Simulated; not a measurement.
Problem. Coulomb parameter of the 5d shell of the rhenium ion Re+ in the model configuration [Xe] 4f14 5d4.5 6s1.5, as a second difference U = [E(n + 0.5) + E(n - 0.5) - 2 E(n)] / (0.5)^2 with all orbitals relaxed. "Bare": the charge of the atom changes with n. "Screened": the 6s shell takes up the change at fixed total charge, which measures U(5d,5d) + U(6s,6s) - 2 U(5d,6s). Method: scalar-relativistic Kohn-Sham, LDA (Slater exchange, Perdew-Wang correlation), spin-unpolarised, spherical densities, point nucleus; computed with a radial shooting solver on a logarithmic mesh with Libxc functionals. Estimate both.

Solution. U(bare) = 10.152 eV, U(screened by 6s) = 0.946 eV, against the Slater integral F0(5d,5d) = 13.593 eV with frozen orbitals.

Run times: 5 timed runs behind this needed 0.3 to 0.33 s of wall time each (median 0.32 s), on one thread (processor not recorded).
